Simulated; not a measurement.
`NC(O)SS` and `NC(O)S[SiH3]` differ in one atom or group.

PBE0-D4/def2-TZVP geometries, multiplicity 1. Each molecule was computed in one conformer, which needn't be the lowest.

```
                                        property  `NC(O)SS`
              LUMO energy (PBE0/def2-TZVPP) / eV      -0.54
             LUMO energy (B3LYP/def2-TZVPP) / eV      -0.79
           LUMO energy (ωB97M-V/def2-TZVPP) / eV       1.52
         HOMO–LUMO gap (ωB97M-V/def2-TZVPP) / eV      10.59
               LUMO energy (PBE/def2-TZVPP) / eV      -1.54
size of the dipole moment (B3LYP/def2-TZVPP) / D       1.81
```

Problem. What does the change do to each property? (An estimate is asked.)

Solution. The program gave:
```tsv
property	`NC(O)S[SiH3]`	shift
LUMO energy (PBE0/def2-TZVPP) / eV	0.19	0.73
LUMO energy (B3LYP/def2-TZVPP) / eV	-0.06	0.73
LUMO energy (ωB97M-V/def2-TZVPP) / eV	1.89	0.37
HOMO–LUMO gap (ωB97M-V/def2-TZVPP) / eV	11.12	0.53
LUMO energy (PBE/def2-TZVPP) / eV	-0.72	0.82
size of the dipole moment (B3LYP/def2-TZVPP) / D	2.03	0.22
```

With PBE0 the HOMO falls by 0.15 eV and the LUMO rises by 0.73 eV, so the gap widens by about 0.88 eV. PBE moves the HOMO by -0.20 eV and ωB97M-V by -0.16 eV. Dipoles are sizes alone; their direction can turn.

B3LYP here is the variant with VWN-RPA as its local correlation; programs differ in this.

Positive LUMOs are unbound, so they and the gaps depend on the basis.

Wall times of runs on species here (10 to 12 atoms): PBE0-D4/def2-TZVPP single point (2 runs), 2.5 to 14 s each; wB97M-V/def2-TZVPP single point (2 runs), 8.5 to 28 s each; B97M-V/def2-TZVPP single point, 23 s; PBE0-D4/def2-TZVP relaxation (2 runs), 36 s to 2.6 min each; PBE0-D4/def2-TZVP vibrational analysis, 6.7 min. They ran on 4 threads of Intel Xeon Platinum 8488C (where recorded). Some hosts were shared with other jobs. The program was a development build.
